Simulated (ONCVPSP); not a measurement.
**Pseudopotential generation for At: ONCV, PBE, scalar-relativistic.**

ONCVPSP 4.0.1 input, shortened (lines: element, Z, core and valence counts, functional; n l f; lmax; l rc ep ncon nbas qcut; lloc lpopt rc5 dvloc0; l nproj debl; icmod fcfact rcfact), PBE, scalar-relativistic:

```
  At 85.00   13    2        4      upf
    1    0    2.00
    2    0    2.00
    2    1    6.00
    3    0    2.00
    3    1    6.00
    3    2   10.00
    4    0    2.00
    4    1    6.00
    4    2   10.00
    4    3   14.00
    5    0    2.00
    5    1    6.00
    5    2   10.00
    6    0    2.00
    6    1    5.00
    2
    0    1.60    0.00    3    6    5.00
    1    2.15    0.00    4    8    4.40
    2    1.65    0.15    4    7    6.30
    4    5    1.40    0.00
    0    2    1.80
    1    1    1.30
    2    2    0.90
    0    0.00    0.00
```

All-electron outer shells of the reference configuration (PBE, scalar-relativistic, ld1.x):

```csv
shell,level (eV),outermost node (bohr),outermost maximum (bohr)
5p,-116.83,0.46,0.82
5d,-39.62,0.49,0.97
6s,-19.37,0.93,1.70
6p,-6.67,1.07,2.19
```

(1) Does the generator finish with these settings?

Results:

(1) No. ONCVPSP 4.0.1 stopped with "ERROR pspot: first pseudo wave function has node, program will stop": the optimised pseudo-wave of the first projector has a node, so the radial equation cannot be inverted for a potential. It happened in the s channel.

Time and hardware: the ONCVPSP run behind this lasted 0.3 s of wall time on one thread (processor not recorded).
